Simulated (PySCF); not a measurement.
Intended: SSi, triplet, at a GFN2-xTB geometry (the spin is typed, not shown lowest), R2SCAN/cc-pVTZ (PySCF).

The PySCF input:
```python
from pyscf import gto, scf, dft

mol = gto.Mole()
mol.atom = '''
    Si   -0.00000000   -0.00000000   -1.11967259
    S     0.00000000    0.00000000    0.97971351
'''
mol.basis = 'cc-pvtz'
mol.spin = 2
mol.verbose = 4
mol.build()

mf = dft.UKS(mol)
mf.xc = 'r2scan'
mf.grids.level = 0
mf.kernel()
```

What the program printed (banner, timings and long lists left out):

```
cycle= 29 E= -687.615088280636  delta_E= -7.49e-08  |g|= 0.000282  |ddm|= 0.000168

cycle= 30 E= -687.615087842315  delta_E= 4.38e-07  |g|= 0.000407  |ddm|= 0.0197

cycle= 31 E= -687.61508849129  delta_E= -6.49e-07  |g|= 9.23e-05  |ddm|= 0.0269

cycle= 32 E= -687.61508900362  delta_E= -5.12e-07  |g|= 5.4e-05  |ddm|= 0.0321

cycle= 33 E= -687.615088933915  delta_E= 6.97e-08  |g|= 5.25e-05  |ddm|= 0.0043

cycle= 34 E= -687.61508866022  delta_E= 2.74e-07  |g|= 3.02e-05  |ddm|= 0.0177

cycle= 35 E= -687.615089026331  delta_E= -3.66e-07  |g|= 0.000147  |ddm|= 0.0248

cycle= 36 E= -687.615088209441  delta_E= 8.17e-07  |g|= 0.000154  |ddm|= 0.0509

cycle= 37 E= -687.615089130343  delta_E= -9.21e-07  |g|= 0.000142  |ddm|= 0.0569

cycle= 38 E= -687.615089794052  delta_E= -6.64e-07  |g|= 0.000528  |ddm|= 0.0441

cycle= 39 E= -687.615089254502  delta_E= 5.4e-07  |g|= 0.000166  |ddm|= 0.0368

cycle= 40 E= -687.615089031803  delta_E= 2.23e-07  |g|= 0.000107  |ddm|= 0.0137

cycle= 41 E= -687.61508785317  delta_E= 1.18e-06  |g|= 0.000223  |ddm|= 0.0705

cycle= 42 E= -687.615088034514  delta_E= -1.81e-07  |g|= 0.000148  |ddm|= 0.00919

cycle= 43 E= -687.615088813502  delta_E= -7.79e-07  |g|= 0.000169  |ddm|= 0.0492

cycle= 44 E= -687.615088932351  delta_E= -1.19e-07  |g|= 0.000164  |ddm|= 0.00733

cycle= 45 E= -687.615089415217  delta_E= -4.83e-07  |g|= 0.000278  |ddm|= 0.0296

cycle= 46 E= -687.615087517086  delta_E= 1.9e-06  |g|= 0.000478  |ddm|= 0.102

cycle= 47 E= -687.615089672104  delta_E= -2.16e-06  |g|= 0.000574  |ddm|= 0.125

cycle= 48 E= -687.61508764006  delta_E= 2.03e-06  |g|= 0.000627  |ddm|= 0.104

cycle= 49 E= -687.615084732907  delta_E= 2.91e-06  |g|= 0.00147  |ddm|= 0.0419

cycle= 50 E= -687.615088506735  delta_E= -3.77e-06  |g|= 7.57e-05  |ddm|= 0.0633
SCF not converged.
SCF energy = -687.615088506735 after 50 cycles  <S^2> = 2.0128111  2S+1 = 3.0085286
```

Find the mistake and give the fix.

grids.level = 0 is too coarse. The run doesn't converge: `SCF not converged.`. Mend: leave the default.
```diff
 mf.xc = 'r2scan'
-mf.grids.level = 0
 mf.kernel()
```
The mended run converges to -687.55623 Eh.
